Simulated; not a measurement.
Mc I, configuration [Rn] 5f14 6d10 7s2 7p3 (a chosen configuration; the ground configuration is not known). Method: non-relativistic Kohn-Sham, LDA (Slater exchange, Perdew-Zunger correlation), spin-polarised, spherical densities, point nucleus; open shells are filled with parallel spins first (spin-orbit coupling, left out, can overturn this in heavy ions); relativity is left out, which matters for an element this heavy; computed with a radial shooting solver on a logarithmic mesh with Libxc functionals.

Normalised radial functions P(r) = r R(r), r in bohr:

r           6d up  6d down    7p up
0.00115    0.0000   0.0000   0.0007
0.001873   0.0001   0.0001   0.0018
0.003027   0.0003   0.0003   0.0045
0.004931   0.0013   0.0013   0.0106
0.007969   0.0048   0.0049   0.0230
0.01298    0.0172   0.0173   0.0447
0.02098    0.0536   0.0539   0.0684
0.03418    0.1388   0.1395   0.0624
0.05523    0.2493   0.2506  -0.0164
0.08998    0.1978   0.1988  -0.0993
0.1454    -0.1903  -0.1913   0.0226
0.2369    -0.2830  -0.2844   0.1198
0.3828     0.4021   0.4042  -0.1553
0.6236     0.1744   0.1751   0.0106
1.008     -0.8535  -0.8580   0.2827
1.642     -0.7972  -0.7977  -0.2239
2.653     -0.2478  -0.2402  -0.6232
4.322     -0.0250  -0.0231  -0.4228
6.985     -0.0006  -0.0005  -0.1083
11.38     0.0000  0.0000  -0.0077

6d up: eigenvalue -28.325 eV, 3 radial nodes at r = 0.119, 0.295, 0.674 bohr, <r> = 1.43 bohr, 90 % of the charge inside 2.09 bohr. 6d down: eigenvalue -28.077 eV, 3 radial nodes at r = 0.119, 0.295, 0.674 bohr, <r> = 1.42 bohr, 90 % of the charge inside 2.07 bohr. 7p up: eigenvalue -5.126 eV, 5 radial nodes at r = 0.0514, 0.138, 0.299, 0.617, 1.39 bohr, <r> = 3.33 bohr, 90 % of the charge inside 4.93 bohr.

Timing: the calculation behind this took 0.35 s of wall time on one thread (processor not recorded).
